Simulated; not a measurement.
Correlation energies from several functionals, in hartree. Species: Sr2+ [Kr]; Cd [Kr] 4d10 5s2; Cd46+ [He]. Method: non-relativistic Kohn-Sham, exchange-only LDA, spin-polarised, spherical densities, point nucleus; computed with a radial shooting solver on a logarithmic mesh with Libxc functionals. Every spin shell is full or empty, so the densities are truly spherical. Functionals are evaluated on that one density, not self-consistently.

| functional | Sr2+ | Cd | Cd46+ |
|---|---|---|---|
| PW92 | -3.3777 | -4.5479 | -0.29455 |
| Wigner | -1.9261 | -2.5592 | -0.11209 |
| Chachiyo | -3.3305 | -4.4868 | -0.29366 |
| PBEsol | -2.0703 | -2.8675 | -0.063103 |
| PW91 | -1.9689 | -2.7338 | -0.075618 |
| TPSS | -1.8167 | -2.5334 | -0.049238 |
| SCAN | -1.8050 | -2.5388 | -0.045736 |
| B95 | -2.1975 | -3.0745 | -0.10683 |
| Tao-Mo | -1.7353 | -2.4436 | -0.033590 |

Time and hardware: 3 timed runs behind this took 0.05 to 0.27 s of wall time each, on one thread (processor not recorded).
